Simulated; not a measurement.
XC8 (charge +1): gap (eV) at several levels, gas phase, relaxed structures. Clusters are the lowest isomers that short searches found in that spin, judged at the geometry's level. Core potentials for Nb, Ta in the def2 sets, no spin–orbit coupling. HOMO and LUMO are taken over both spins. The structures are stationary points that may keep the symmetry of their start. Remarks come from the PBE and PBE0 runs and from stability tests at other levels; not every state was tested. HOMO above LUMO (over both spins in singlets and doublets, within one spin in higher multiplets; at PBE or PBE0), or a gap under 0.15 eV within one spin, warns that the state may not be the lowest or that an electron is smeared out.

| species | state | geometry | PBE-D4/def2-SVP | PBE-D4/def2-TZVP | PBE0-D4/def2-SVP | PBE0-D4/def2-TZVP | remarks |
| --- | --- | --- | --- | --- | --- | --- | --- |
| NbC8⁺ | singlet | PBE-D4/def2-SVP | 0.72 | 0.70 | 2.47 | 2.47 | restricted SCF unstable in HF |
| C8S⁺ | doublet | PBE0-D4/def2-SVP | 0.10 | 0.10 | 1.52 | 1.54 | gap within one spin near zero |

Task: Estimate the rows for TaC8⁺ (singlet, PBE-D4/def2-SVP geometry).

Result: 
```csv
species,state,geometry,PBE-D4/def2-SVP,PBE-D4/def2-TZVP,PBE0-D4/def2-SVP,PBE0-D4/def2-TZVP,remarks
TaC8⁺,singlet,PBE-D4/def2-SVP,0.31,0.28,2.15,2.11,restricted SCF unstable in HF
```

Over the 3 species that have every level, the mean is 0.38 at PBE-D4/def2-SVP, 0.36 at PBE-D4/def2-TZVP, 2.05 at PBE0-D4/def2-SVP, 2.04 at PBE0-D4/def2-TZVP. Orbital gaps grow with the share of exact exchange and aren't one observable across functionals.

Wall-clock times with 9 atoms in the input: PBE-D4/def2-SVP single point (3 runs), 1.4 to 9.5 s each; PBE0-D4/def2-SVP single point (3 runs), 2 to 16 s each; PBE-D4/def2-TZVP single point (3 runs), 4 to 58 s each; PBE0-D4/def2-TZVP single point (3 runs), 8.5 to 52 s each; PBE-D4/def2-SVP relaxation (2 runs), 34 to 61 s each; PBE0-D4/def2-SVP relaxation, 62 s. They ran on 4 threads of various Arm Neoverse and Intel Xeon processors. Each time covers all that its run computed. The hosts were shared, and the program was a development build.
